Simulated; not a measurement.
The platinum ion Pt3+, 75 electrons, occupied as [Xe] 4f14 5d7 (the NIST ground configuration). All-electron calculation, scalar-relativistic Kohn-Sham, SOGGA, spin-polarised, spherical densities, finite nucleus; open shells are filled with parallel spins first (spin-orbit coupling, left out, can overturn this in heavy ions); Fermi nuclear charge, rms radius 5.427 fm. Program: a radial shooting solver on a logarithmic mesh with Libxc functionals.

Radial electron density D(r) = 4 pi r^2 rho(r):

| r (bohr) | D(r) (e/bohr) | spin D(r) |
|---|---|---|
| 0.001559 | 18.59 | -0.000147 |
| 0.001815 | 22.93 | -0.000180 |
| 0.002113 | 28.10 | -0.000219 |
| 0.002441 | 33.81 | -0.000262 |
| 0.002841 | 40.76 | -0.000314 |
| 0.003281 | 48.18 | -0.000368 |
| 0.00382 | 56.83 | -0.000430 |
| 0.004412 | 65.61 | -0.000492 |
| 0.005136 | 75.20 | -0.000558 |
| 0.005979 | 84.63 | -0.000624 |
| 0.006905 | 92.87 | -0.000682 |
| 0.008039 | 100.2 | -0.000738 |
| 0.009284 | 105.1 | -0.000788 |
| 0.01081 | 107.7 | -0.000840 |
| 0.01248 | 107.4 | -0.000892 |
| 0.01453 | 104.7 | -0.000945 |
| 0.01692 | 100.5 | -0.000961 |
| 0.01954 | 96.92 | -0.000840 |
| 0.02274 | 95.65 | -0.000303 |
| 0.02627 | 98.72 | 0.00111 |
| 0.03058 | 107.4 | 0.00456 |
| 0.03531 | 119.6 | 0.0112 |
| 0.04111 | 133.6 | 0.0242 |
| 0.04786 | 143.6 | 0.0463 |
| 0.05527 | 145.4 | 0.0780 |
| 0.06434 | 138.0 | 0.123 |
| 0.07431 | 125.8 | 0.174 |
| 0.08651 | 115.1 | 0.224 |
| 0.09991 | 113.7 | 0.252 |
| 0.1163 | 122.2 | 0.240 |
| 0.1354 | 132.9 | 0.176 |
| 0.1564 | 133.7 | 0.0807 |
| 0.182 | 118.7 | -0.00541 |
| 0.2102 | 95.60 | -0.00968 |
| 0.2448 | 76.64 | 0.110 |
| 0.2827 | 73.24 | 0.308 |
| 0.3291 | 81.17 | 0.485 |
| 0.3831 | 86.84 | 0.489 |
| 0.4424 | 80.50 | 0.302 |
| 0.515 | 63.00 | 0.0442 |
| 0.5948 | 44.64 | -0.0240 |
| 0.6925 | 30.84 | 0.284 |
| 0.7997 | 24.11 | 0.930 |
| 0.931 | 20.51 | 1.75 |
| 1.084 | 17.25 | 2.38 |
| 1.252 | 13.46 | 2.56 |
| 1.457 | 9.268 | 2.30 |
| 1.683 | 5.867 | 1.77 |
| 1.959 | 3.250 | 1.13 |
| 2.263 | 1.661 | 0.623 |
| 2.634 | 0.7120 | 0.274 |
| 3.066 | 0.2570 | 0.0975 |
| 3.541 | 0.08018 | 0.0293 |
| 4.123 | 0.01798 | 0.00613 |
| 4.761 | 0.003242 | 0.00101 |
| 5.543 | 0.0003700 | 0.0001000 |

D(r) has 4 maxima, at r = 0.0114, 0.0531, 0.147, 0.383 bohr, and minima at 0.0222, 0.0945, 0.272 bohr, inside which lie 1.89, 10.99, 29.99 electrons.

Cost: the run behind this took 0.38 s (wall time) on one thread of Arm Neoverse N1. The host was shared with other jobs, which can slow a run.
